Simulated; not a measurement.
Start from `C[CH2][Al]([OH])[F]` and change one atom or group to get `C[CH2][Al]([F])[SiH3]`.

PBE0-D4/def2-TZVP geometries, multiplicity 1. Each molecule was computed in one conformer, which needn't be the lowest.

```csv
property,`C[CH2][Al]([OH])[F]`
LUMO energy (B3LYP/def2-TZVPP) / eV,-0.59
HOMO–LUMO gap (PBE0/def2-TZVPP) / eV,7.90
HOMO–LUMO gap (PBE/def2-TZVPP) / eV,5.76
HOMO–LUMO gap (B3LYP/def2-TZVPP) / eV,7.36
HOMO energy (PBE/def2-TZVPP) / eV,-6.85
LUMO energy (PBE/def2-TZVPP) / eV,-1.09
```

What does the change do to each property? (Best estimate.)

The program gave:
```tsv
property	`C[CH2][Al]([F])[SiH3]`	shift
LUMO energy (B3LYP/def2-TZVPP) / eV	-1.59	-1.00
HOMO–LUMO gap (PBE0/def2-TZVPP) / eV	5.93	-1.97
HOMO–LUMO gap (PBE/def2-TZVPP) / eV	4.04	-1.72
HOMO–LUMO gap (B3LYP/def2-TZVPP) / eV	5.55	-1.81
HOMO energy (PBE/def2-TZVPP) / eV	-6.20	0.65
LUMO energy (PBE/def2-TZVPP) / eV	-2.15	-1.06
```

With PBE0 the HOMO rises by 0.82 eV and the LUMO falls by 1.14 eV, so the gap narrows by about 1.96 eV. PBE moves the HOMO by 0.65 eV and ωB97M-V by 1.04 eV.

B3LYP here is the variant with VWN-RPA as its local correlation; programs differ in this.

Positive LUMOs are unbound, so they and the gaps depend on the basis.

Wall-clock times of runs on species here (11 to 13 atoms): PBE0-D4/def2-TZVPP single point (2 runs), 2 to 4 s each; B97M-V/def2-TZVPP single point, 7 s; PBE0-D4/def2-TZVP relaxation (2 runs), 32 to 87 s each; PBE0-D4/def2-TZVP vibrational analysis, 1.8 min. They ran on 4 threads of Arm Neoverse V1 or Arm Neoverse V2. The hosts were shared with other jobs. The program was a development build.
